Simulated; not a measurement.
A set of 12 reactions (ligand exchange), with CCSD(T)/CBS values in kJ/mol:

| reaction | ΔE |
| --- | --- |
| `NC([SiH3])[SiH2]Cl` + `OC[SiH2]O` → `OC[SiH2]O[SiH3]` + `NC[SiH2]Cl` | -117.0 |
| `NB[S][GeH3]` + `N[SiH2]S` → `N[SiH2][S][GeH3]` + `NBS` | -7.9 |
| `B[CH2][GeH2][CH3]` + `[NH2][Al]([F])[SH]` → `B[NH][Al]([F])[SH]` + `[CH3][GeH2][CH3]` | -98.5 |
| `BC1BNC1` + `O[CH2][GeH3]` → `BO[CH2][GeH3]` + `B1CCN1` | -118.6 |
| `F[SiH2][SiH3]` + `[CH3][AlH][OH]` → `[CH3][AlH][O][SiH2][SiH3]` + H–F | 15.2 |
| `C[CH2][Cd][OH]` + CH₃SH → `C[S][Cd][OH]` + `CC` | -104.2 |
| `F[Si](F)(F)[SiH](Cl)Cl` + H–F → `F[SiH](Cl)Cl` + `F[SiH](F)F` | -166.1 |
| `CC#[C][SnH3]` + NH₃ → `[NH2][SnH3]` + `C#CC` | 30.2 |
| `C[SiH2]B(C)C` + `C=C=N` → `C=C=NB(C)C` + `C[SiH3]` | -140.7 |
| `BCO` + HI → `BI` + CH₃OH | -74.3 |
| `[SH][AlH][SH]` + `NC[SiH3]` → `[SiH3]C[NH][AlH][SH]` + H₂S | 23.5 |
| `[CH3][Ge]([F])([F])[AlH2]` + `C=N` → `C=[N][AlH2]` + `[CH3][GeH]([F])[F]` | -57.1 |

Gas-phase electronic energies from the program, PBE0-D4/def2-TZVP geometries. CCSD(T)/CBS is the MP2 limit (def2-TZVPP, def2-QZVPP) plus CCSD(T) − MP2 in def2-TZVPP, frozen cores. This one scheme is used for every species. Functionals use def2-TZVPP. B3LYP here is the variant with VWN-RPA as its local correlation; programs differ in this. def2 core potentials past Kr. For Cd, Ge, I, Sn outer-core shells are correlated without core-valence functions, which leaves a few kJ/mol of doubt a bond. Scalar relativity is left out up to krypton. One conformer a species, not always the lowest. Close contacts that the SMILES don't draw, and that count in the energies: H···Al 2.02 Å in `B[NH][Al]([F])[SH]`; O···B 1.68 Å in `BCO`.

(1) Give the mean, mean absolute and largest difference (level minus CCSD(T)/CBS, kJ/mol) for: PBE-D4, r2SCAN-D4, PBE0-D4, B3LYP-D4, ωB97X-V, ωB97M-V, PBE, B3LYP, HF/def2-TZVPP, MP2/def2-TZVPP, SCS-MP2/def2-TZVPP, CCSD(T)/def2-TZVPP, HF/def2-QZVPP, MP2/CBS(def2). (Estimate.)

The largest T1 diagnostic in the set is 0.015, for `C[S][Cd][OH]` (customary mark 0.02).

CCSD(T)/CBS is a level of theory with its own doubt, and the functionals carry their triple-zeta basis error, so these figures describe this set and don't rank the functionals.

Answers

(1) Computed: 
| level | mean | mean absolute | largest |
| --- | --- | --- | --- |
| PBE-D4 | 6.8 | 7.4 | 26.2 |
| r2SCAN-D4 | 0.5 | 3.5 | 9.5 |
| PBE0-D4 | 4.2 | 4.7 | 18.5 |
| B3LYP-D4 | -1.3 | 3.2 | -8.3 |
| ωB97X-V | 1.2 | 2.3 | 8.9 |
| ωB97M-V | 0.7 | 2.9 | 12.9 |
| PBE | 6.5 | 7.5 | 18.8 |
| B3LYP | -1.8 | 5.4 | 15.2 |
| HF/def2-TZVPP | -10.5 | 14.5 | -34.8 |
| MP2/def2-TZVPP | -1.2 | 4.6 | -11.5 |
| SCS-MP2/def2-TZVPP | -2.6 | 5.3 | -12.8 |
| CCSD(T)/def2-TZVPP | 0.4 | 2.8 | 8.3 |
| HF/def2-QZVPP | -11.4 | 15.0 | -36.9 |
| MP2/CBS(def2) | -1.7 | 3.3 | -10.7 |

Wall times of runs on species here (2 to 16 atoms): PBE0-D4/def2-TZVPP single point (47 runs), 0.15 to 11 s each on 2 to 4 threads, plus one NVIDIA H100 GPU for one of the runs; B97M-V/def2-TZVPP single point (38 runs), 0.45 to 20 s each on 2 to 4 threads, plus one NVIDIA H100 GPU for one of the runs; CCSD(T)/def2-QZVPP single point (12 runs), 0.75 s to 4.8 min each on 2 to 4 threads, plus one NVIDIA H100 GPU for 2 of the runs; PBE0-D4/def2-TZVP vibrational analysis (38 runs), 1.2 s to 6.4 min each on 2 to 4 threads, plus one NVIDIA H100 GPU for one of the runs. They ran on various AMD EPYC, Arm Neoverse and Intel Xeon processors (where recorded). Some hosts and some GPUs were shared, so the times are rough. The program was a development build.
